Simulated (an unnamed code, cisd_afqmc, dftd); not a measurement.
Species: AlOH$_{3}$, charge 0, singlet. AlOH3 (SMILES [OH][AlH2]).
B3LYP-D3(BJ)/def2-TZVP minimum from the unnamed code:
```
Al
O 1 1.6999
H 2 0.9582 1 124.13
H 1 1.5709 2 115.84 3 -180.00
H 1 1.5788 4 124.38 2 -180.00
```

Property: enthalpy of formation at 298 K (by atomisation, with harmonic B3LYP-D3(BJ) thermal terms and the atoms' measured values of the G2/97 table; no spin-orbit terms), in kJ/mol. UHF or UKS for unpaired electrons; spin-orbit terms are left out. Cores are frozen in correlated methods. Rows without X2C or -DK are non-relativistic. The Monte Carlo rows (phaseless AFQMC, CISD trial, step 0.005/hartree) carry one-sigma bars that omit the constraint's bias. Outlying blocks are dropped, and bars are widened where a walk drifts. Over all cases where full CI ran beside it in this data, AFQMC minus full CI had a median of +0.1 mEh and passed +0.4 mEh in a tenth of the cases. CBS(X,Y): correlation extrapolated as X^-3, Hartree-Fock from the larger set (Q,5: extrapolated as (X+1)exp(-9√X)). A bracket is a step between two methods taken in the basis named. Functionals run without relativity, which enters their misses. Double hybrids freeze cores in their MP2 part. 'core' is core correlation in cc-pwCVTZ (1s frozen past Ne), 'X2C' scalar relativity in cc-pVTZ-DK, both at CCSD(T). Where a partner has so few electrons that a lower coupled-cluster level is exact, that level stands in.

```tsv
level	program	enthalpy of formation at 298 K (kJ/mol)	difference against the last row
B2PLYP/def2-TZVPD	unnamed code	-221.8	28.3
B2GP-PLYP-D4/def2-TZVPD	unnamed code + dftd4	-220.3	29.8
MP2/cc-pV(T+d)Z	unnamed code	-230.6	19.5
CCSD(T)/CBS(cc-pV(T+d)Z,cc-pV(Q+d)Z) + core + X2C	unnamed code	-251.7	-1.6
CCSDT(Q)/cc-pV(D+d)Z	unnamed code	-111.4	138.7
CCSDT(Q)/cc-pV(T+d)Z	unnamed code	-210.1	40.0
CCSDTQ/cc-pV(D+d)Z	unnamed code	-111.2	138.9
AFQMC/CISD/cc-pV(D+d)Z	cisd_afqmc	-112.6 ± 1.0	137.5
CCSD(T)/CBS(cc-pV(Q+d)Z,cc-pV(5+d)Z) + [CCSDT(Q) - CCSD(T)]/cc-pV(T+d)Z + [CCSDTQ - CCSDT(Q)]/cc-pV(D+d)Z + core + X2C	unnamed code	-250.1	0.0
```
